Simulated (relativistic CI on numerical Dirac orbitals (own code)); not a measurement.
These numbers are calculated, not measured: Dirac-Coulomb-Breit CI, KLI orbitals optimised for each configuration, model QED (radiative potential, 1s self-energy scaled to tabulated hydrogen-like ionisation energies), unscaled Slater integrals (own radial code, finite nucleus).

The strongest absorption lines from the ground level of an ion, among the configurations computed and to levels below about 803 eV (vacuum wavelength in Å, gf): 29.945 (2.2), 30.077 (3.3), 30.204 (4), 31.006 (0.15), 36.110 (0.61), 37.843 (0.98), 48.864 (2.4), 51.714 (0.54).

(1) Which ion is it?
A. Ir43+
B. At51+
C. At53+
D. Ac55+

Results:

(1) B. At51+ has 34 electrons and the ground level 4s2 4p4 3P_2; the strongest line goes to 4s2 4p3 4d 3D°_3. The pattern of lines fixes the number of electrons, and along that sequence the line energies rise steadily with the charge (about as its square where n changes within one kind of shell, about linearly where n is kept but much faster in heavy ions where fine structure, which grows about as Z⁴, sets the gap, and irregularly where shells cross), which fixes Z. Configurations outside the model, such as inner-shell arrays, can give stronger lines. At this charge energies of transitions that change n are usually good to better than 1 %, and those within a shell (Δn = 0) to a few per cent.

LS names give the leading component of a level, which can be under half, so a name can repeat, a term be missing and a line seem to break the LS rules.

Cost: the run behind this needed 1.7 s of wall time on one thread of Intel Xeon 6975P-C (Granite Rapids). The host was shared with other jobs, which can slow a run.
